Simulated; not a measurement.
Question: The mean radii <r> (bohr) of the occupied orbitals of an atom or ion are listed with their occupations. Calculated with a radial shooting solver on a logarithmic mesh with Libxc functionals: Dirac Kohn-Sham, PBE, spin-unpolarised, spherical densities, point nucleus.

| orbital | occ. | <r> |
|---|---|---|
| 1s1/2 | 2 | 0.01479 |
| 2s1/2 | 2 | 0.06144 |
| 2p1/2 | 2 | 0.05011 |
| 2p3/2 | 4 | 0.05967 |
| 3s1/2 | 2 | 0.1598 |
| 3p1/2 | 2 | 0.1506 |
| 3p3/2 | 4 | 0.1679 |
| 3d3/2 | 4 | 0.1453 |
| 3d5/2 | 6 | 0.1505 |
| 4s1/2 | 2 | 0.3499 |
| 4p1/2 | 2 | 0.3495 |
| 4p3/2 | 4 | 0.3849 |
| 4d3/2 | 4 | 0.3850 |
| 4d5/2 | 6 | 0.3959 |
| 4f5/2 | 6 | 0.3943 |
| 4f7/2 | 8 | 0.4000 |
| 5s1/2 | 2 | 0.7501 |
| 5p1/2 | 2 | 0.7888 |
| 5p3/2 | 4 | 0.8709 |
| 5d3/2 | 4 | 1.011 |
| 5d5/2 | 6 | 1.042 |
| 6s1/2 | 2 | 1.688 |
| 6p1/2 | 2 | 1.886 |
| 6p3/2 | 1 | 2.080 |
| 7f5/2 | 1 | 8.776 |

Name the element and its charge. Open shells, if any, fill j = l - 1/2 first.

Answer: Z = 87, francium, charge +3: Fr3+ in [Hg] 6p3 7f1. The 1s radius gives Z: for a bare nucleus <r> = (2 gamma + 1)/(2Z) with gamma = sqrt(1 - (Z/c)^2), 0.01463 bohr for Z = 87, and screening makes it slightly larger (0.01479 here). The occupations add up to 84, and the charge is Z minus that.

Time and hardware: the calculation behind this took 0.22 s on one thread (processor not recorded).
